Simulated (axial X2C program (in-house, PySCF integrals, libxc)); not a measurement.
**BeRf: from the spin-free to the two-component result**

Calculated with an in-house relativistic program for diatomic molecules. Spin-free means the one-electron spin-free X2C Hamiltonian; two-component (2c) means X2C with spin–orbit coupling and atomic mean-field two-electron Coulomb and Gaunt terms, so the difference of the two also holds small scalar two-electron terms. Basis: Rf dyall-cv3z [15s16p12d9f4g], Be dyall-cv3z [8s8p3d1f] (cores contracted in-house); Gaussian nuclei, density fitting, unrestricted open shells. Masses: Rf 267 u (mass number), Be 9.012 u.

Spin-free state: M_S = 1, Λ = 0 (beyond evenly filled blocks: π+α, π-α); fragments Rf + Be.

```json
{"level": "PBE0", "Re (Å)": "2.507", "ωe (cm⁻¹)": "397.5", "De (eV)": "1.133", "μ (D)": "-2.11"}
{"level": "BLYP", "Re (Å)": "2.530", "ωe (cm⁻¹)": "380.2", "De (eV)": "1.020", "μ (D)": "-2.16"}
```

Dipoles are positive if Be is the positive end.

Two-component determinant lowest at the distance of the search:

Ω = 1 (⟨Sz⟩ = 0.77, ⟨Lz⟩ = 0.23 at PBE0); fragments Rf + Be.

```csv
level,Re (Å),ωe (cm⁻¹),De (eV),μ (D)
PBE0,2.507,375.5,0.856,-1.94
BLYP,2.559,336.7,n/a,-1.92
```

Question: From the two tables, how do the constants change at the PBE0 level (2c against spin-free)?

Answer: At the PBE0 level Re is unchanged within 0.001 Å and ωe decreases by 22.0 cm⁻¹; De changes by -0.277 eV.

The state is a single determinant with fixed occupations, the lowest that a limited PBE0 search found. De is counted from the lowest determinant-based energies of the atoms at the same level, without counterpoise correction. De is not given where an atomic determinant may have missed its ground term or J level, or where the truncated virtual space spoils (T). Density functionals use the spin component along the axis (collinear). Other states lie close and PBE0, whose exact exchange favours high spin, may order them wrongly; the determinant shown need not be the ground state. The nearest other spin-free determinant of the search, M_S = 1, Λ = 1, lies 0.48 eV up at the distance of the search. Without a current term, density functionals place determinants with orbital angular momentum somewhat too high. With several unpaired electrons one determinant need not be a pure state. Open-shell Ω = 0 determinants with evenly filled partner blocks cannot be reached by this program, so the Ω shown need not be the lowest component. This is the Ω = 1 component of a π² triplet; the 0⁺ component is not one determinant and can lie lowest. The determinant is spin-polarised beyond a pure state at some levels (its spin-free form has ⟨S²⟩ too high), which makes Re and μ there less reliable. Under one Hamiltonian the search converged a single determinant, so lower ones may well exist.

Timing: 4 timed runs behind this (inputs of 2 atoms) took 3.9 to 14 s of wall time each, on one thread of Intel Xeon 6975P-C (Granite Rapids). The hosts were shared with other jobs.
